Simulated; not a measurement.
Harmonic frequencies (cm⁻¹) at PBE0-D4/def2-TZVP from the program: 86, 120, 247, 324, 396, 575, 668, 670, 729, 774, 865, 1963, 1986, 2115, 2124.

Question: Which molecule is it?
A. `SC#C[TeH]`
B. `[F][GeH2][GaH2]`
C. `[O]1[GeH2][GeH2]1`
D. `FC1=N[SiH]1F`

Answer: B.

Wall-clock times of runs on species here: PBE0-D4/def2-TZVP vibrational analysis (4 runs), 70 s to 1.9 min each. They ran on 2 threads of various AMD EPYC and Arm Neoverse processors. Shared hosts; development build.
